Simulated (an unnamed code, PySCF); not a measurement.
Molecule: KOH, charge 0, multiplicity 3. 
Geometry from a B3LYP-D3(BJ)/def2-TZVP (unnamed code) optimisation:
```xyz
3

K     -0.7054    -0.2815    -0.5749
O      1.4810     0.4859     1.2020
H      1.5548     1.4605     1.3072
```
Charge 0, spin multiplicity 3.

Total electronic energies in hartree. Cores are frozen in MP2, double hybrids, RPA and coupled cluster. Open shells: UHF or UKS. Spin-orbit coupling is left out. The frozen core is the preceding noble-gas configuration, with the filled d and f shells of earlier blocks. The outer core of K, Ca and their heavier congeners is not correlated, a term that matters for these elements. Non-relativistic. CBS marks a two-point X^-3 extrapolation of the correlation energy; Hartree-Fock from the larger set.

```csv
level,program,energy (Eh)
BLYP/def2-TZVPD,unnamed code,-675.66947
BP86/def2-TZVPD,PySCF,-675.73159
BHLYP-D3(BJ)/def2-TZVPD,unnamed code + dftd3,-675.66244
TPSSh/def2-TZVPD,PySCF,-675.69234
B2PLYP-D3(BJ)/def2-TZVPD,unnamed code + dftd3,-675.43313
MP2/def2-QZVPPD,unnamed code,-674.81236
"MP2/CBS(def2-TZVPP,def2-QZVPP)",unnamed code,-674.8253
"MP2/CBS(def2-TZVPPD,def2-QZVPPD)",unnamed code,-674.8249
"CCSD(T)/CBS(def2-TZVPPD,def2-QZVPPD)",unnamed code,-674.8429
```

Totals of different functionals don't rank their quality; only differences between species are comparable.
